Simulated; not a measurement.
BEt2(iBu) (C₈H₁₉B). Total charge 0; singlet. Geometry r2SCAN-D4/def2-SVP; atoms count from 1.

```
atom    x (Å)    y (Å)    z (Å)
  B1   0.0618  -0.2379  -0.4281
  C2  -1.3500   0.0769  -1.0632
  C3  -1.5122  -0.0985  -2.5772
  H4  -1.4755   1.1572  -0.8194
  H5  -2.1727  -0.4249  -0.5239
  H6  -2.4777   0.2915  -2.9379
  H7  -0.7186   0.4210  -3.1380
  H8  -1.4678  -1.1623  -2.8626
  C9   1.3836   0.0661  -1.2416
 C10   1.8262  -1.2386  -1.9361
 H11   2.1945   0.3948  -0.5668
 H12   1.2516   0.8532  -2.0051
 H13   2.7689  -1.1042  -2.4911
 H14   1.9894  -2.0502  -1.2074
 H15   1.0714  -1.5935  -2.6569
 C16   0.1884  -0.8792   1.0190
 C17  -0.0138   0.1106   2.1988
 C18  -1.4582   0.5952   2.3307
 C19   0.9505   1.2958   2.1178
 H20   1.1897  -1.3340   1.1389
 H21  -0.5500  -1.6956   1.1352
 H22   0.2252  -0.4466   3.1253
 H23  -1.7567   1.2262   1.4775
 H24  -1.5848   1.1990   3.2443
 H25  -2.1648  -0.2490   2.3842
 H26   0.7364   1.9263   1.2361
 H27   1.9977   0.9618   2.0384
 H28   0.8674   1.9389   3.0091
```

Estimate the Mulliken populations from the PBE0/def2-TZVP orbitals of the program.


| atom | charge (e) |
| --- | --- |
| B1 | 0.00 |
| C2 | -0.24 |
| C3 | -0.37 |
| H4 | 0.12 |
| H5 | 0.12 |
| H6 | 0.13 |
| H7 | 0.12 |
| H8 | 0.12 |
| C9 | -0.26 |
| C10 | -0.38 |
| H11 | 0.11 |
| H12 | 0.11 |
| H13 | 0.13 |
| H14 | 0.13 |
| H15 | 0.13 |
| C16 | -0.26 |
| C17 | 0.01 |
| C18 | -0.37 |
| C19 | -0.38 |
| H20 | 0.11 |
| H21 | 0.12 |
| H22 | 0.08 |
| H23 | 0.11 |
| H24 | 0.12 |
| H25 | 0.12 |
| H26 | 0.13 |
| H27 | 0.12 |
| H28 | 0.12 |
Mulliken values and Mayer orders depend strongly on the basis.

And the Mayer bond orders between bonded heavy atoms (over 0.3)?

B1–C2 1.06 (1.58 Å); B1–C9 1.04 (1.58 Å); B1–C16 1.04 (1.59 Å); C2–C3 0.98 (1.53 Å); C9–C10 0.95 (1.54 Å); C16–C17 0.98 (1.55 Å); C17–C18 1.00 (1.53 Å); C17–C19 0.99 (1.53 Å).
